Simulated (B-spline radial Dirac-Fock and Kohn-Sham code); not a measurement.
## Lr⁴⁺: input and output of one calculation

ΔSCF core binding energies without Breit or QED terms, calculated with a radial finite-basis atomic code. Keys: rel is the Hamiltonian (dirac, or spin-free x2c and nr, where L3 and M5 stand for the whole 2p and 3d shells), method is hf or an exchange,correlation pair (spin-unpolarised, also for the hole states), nuc the nuclear model, radius_factor scales its radius, rmax is the box in bohr, h the logarithmic mesh step, order the B-spline order, points the quadrature points per cell, c_factor scales the speed of light, and damp, ndamp, maxit and tol steer the iteration. The run stops when the commutator error falls below 10·tol·max(1, Z/10), or the numerical noise floor, and the energy has settled to about 1e-8 Ha; the virial ratio is −V/T.

Input (task.json):

```json
{"items": [{"Z": 103, "q": 4, "cfg": [[1, 0, 2], [2, 0, 2], [2, 1, 6], [3, 0, 2], [3, 1, 6], [3, 2, 10], [4, 0, 2], [4, 1, 6], [4, 2, 10], [4, 3, 14], [5, 0, 2], [5, 1, 6], [5, 2, 10], [5, 3, 13], [6, 0, 2], [6, 1, 6]], "A": 266, "rrms": 5.9465, "do": "settings", "holes": ["K", "L3", "M5"],
  "settings": [{"rel": "dirac", "method": "rpbe,pbe", "nuc": "fermi", "radius_factor": 1.0, "rmax": 45.0, "h": 0.3, "order": 8, "points": 10, "c_factor": 1.0, "maxit": 60, "damp": 0.5, "ndamp": 3, "tol": 1e-08}]}]}
```

Command: `python xray2_run.py task.json out`

Ground-state iterations:

```
iter   energy (Ha)        error
   1   -37711.28091222  5.34e+00
   2   -37716.87156706  7.23e-01
   3   -37724.03550457  2.03e-01
   4   -37724.25493880  6.40e-02
   5   -37724.27167392  1.97e-02
   6   -37724.27540139  1.09e-02
   7   -37724.27709484  3.61e-03
   8   -37724.27732828  1.62e-04
   9   -37724.27732867  8.61e-06
  10   -37724.27732867  1.28e-07
```

The ground state converged in 10 iterations, with total energy -37724.27733 Ha, virial ratio 1.75979 and highest orbital energy -53.37 eV. ΔSCF binding energies: K (1s) 154245.1 eV, L3 (2p3/2) 22429.3 eV, M5 (3d5/2) 4905.2 eV.
